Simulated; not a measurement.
Reactions of `N[Si](N)(Cl)Cl`.

Gas-phase electronic energies from the program, PBE0-D4/def2-TZVP geometries. CCSD(T)/CBS is the MP2 limit (def2-TZVPP, def2-QZVPP) plus CCSD(T) − MP2 in def2-TZVPP, frozen cores. This one scheme is used for every species, atoms too. Double bonds are as drawn, so ΔE can hold a change between cis and trans. Functionals use def2-TZVPP. B3LYP here is the variant with VWN-RPA as its local correlation; programs differ in this. No spin–orbit coupling; open shells (•) take unrestricted orbitals. Spin–orbit coupling would lower the free atoms: a little for Cl, Si. For Br, Ga, Ge outer-core shells are correlated without core-valence functions, so the limit isn't a true one: a few kJ/mol of doubt a bond, and 10 to 20 or more in all where bonds break to atoms. Scalar relativity is left out up to krypton. Each species was taken in one conformer, which may not be the lowest.

```
                                                                                   reaction  CCSD(T)/CBS(def2) (kJ/mol)
                                            `N[Si](N)(Cl)Cl` + H–F → `N[Si](F)(Cl)Cl` + NH₃                           ?
                               `N[Si](N)(Cl)Cl` + `C/N=C\F` → `N[SiH](N)Cl` + `C/N=C(/F)Cl`                         167
     `N[Si](N)(Cl)Cl` + `CO[Si@@H](N)[Si@H](N)F` → `N[SiH](F)[Si](N)(Cl)Cl` + `CO[SiH](N)N`                          -4
`N[Si](N)(Cl)Cl` + `N[SiH](Cl)[Si](N)(Cl)Cl` → `N[Si](Cl)(Cl)[Si](N)(Cl)Cl` + `N[SiH](N)Cl`                          11
                                               `N[Si](N)(Cl)Cl` → 2 Cl• + 4 H• + 2 N• + Si•                        3176
    `N[Si](N)(Cl)Cl` + `[F][Ge]([F])([F])[Br]` → `N[Si](N)(Cl)Br` + `[F][Ge]([F])([F])[Cl]`                          12
                `N[Si](N)(Cl)Cl` + `C[CH2][GaH][CH3]` → `CC[Si](N)(N)Cl` + `[CH3][GaH][Cl]`                           ?
            `N[Si](N)(Cl)Cl` + `N[SiH](Cl)N[SiH3]` → `N[SiH](Cl)[Si](N)(Cl)Cl` + `NN[SiH3]`                         343
                                `N[Si](N)(Cl)Cl` + `N[SiH3]` → `N[SiH2][Si](N)(Cl)Cl` + NH₃                          77
                                                          `N[Si](N)(Cl)Cl` → Cl₂ + `N[Si]N`                           ?
```

(1) Fill in the missing values. (Best estimate.)

Largest T1 diagnostic: 0.013, for `C/N=C\F`.

## Answers

(1) Computed: `N[Si](N)(Cl)Cl` + H–F → `N[Si](F)(Cl)Cl` + NH₃: -70.3 kJ/mol; `N[Si](N)(Cl)Cl` + `C[CH2][GaH][CH3]` → `CC[Si](N)(N)Cl` + `[CH3][GaH][Cl]`: -48.8 kJ/mol; `N[Si](N)(Cl)Cl` → Cl₂ + `N[Si]N`: +520.4 kJ/mol.

Wall-clock times of runs on species here (2 to 16 atoms): PBE0-D4/def2-TZVPP single point (24 runs), 0.15 to 15 s each on 2 to 4 threads, plus one NVIDIA H100 GPU for 7 of the runs; MP2/def2-QZVPP single point (18 runs), 4.7 to 61 s each on 2 to 4 threads, plus one NVIDIA H100 GPU for 7 of the runs; CCSD(T)/def2-TZVPP single point (24 runs), 0.25 s to 4 min each on 2 to 4 threads, plus one NVIDIA H100 GPU for 8 of the runs; PBE0-D4/def2-TZVP vibrational analysis (16 runs), 1.2 s to 4.5 min each on 2 to 4 threads, plus one NVIDIA H100 GPU for one of the runs. They ran on various AMD EPYC, Arm Neoverse and Intel Xeon processors (where recorded). Some hosts and some GPUs were shared, and the program was a development build.
